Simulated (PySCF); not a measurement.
## Cm⁷¹⁺ (curium, charge +71) across methods

[Ar] 3d7, high-spin 4F determinant. All numbers are calculated (PySCF 2.14, scalar relativity by spin-free X2C-1e, in an even-tempered Gaussian basis (17 s from 23 bohr⁻², ratio 2.5; 13 p from 30 bohr⁻², ratio 2.5; 7 d from 30 bohr⁻², ratio 2.5; 4 f from 110 bohr⁻², ratio 2.7; 3 g from 170 bohr⁻², ratio 2.7)).

```tsv
method	E (hartree)	mean ε 3p β (eV)	mean ε 3d α (eV)	mean ε 3d β (eV)	Σ⟨r²⟩ (bohr²)	⟨S²⟩
PBE	-26003.21	-9774.8	-8838.0	-8816.2	0.3230	3.750
BP86	-26005.82	-9776.1	-8838.5	-8817.4	0.3229	3.750
r2SCAN	-26002.81	-9785.6	-8847.7	-8825.1	0.3229	3.750
UHF	-25998.62297	-9875.9	-8940.1	-8910.2	0.3228	3.750
TPSS	-26002.85	-9777.4	-8837.8	-8818.0	0.3230	3.750
PBE0	-26002.40	-9800.7	-8864.0	-8840.2	0.3230	3.750
LDA	-25984.56	-9772.1	-8836.6	-8812.1	0.3232	3.750
```

Spin-orbit coupling is strong in this species (close to jj coupling), so the high-spin LS determinant is a model state, not a physical level.
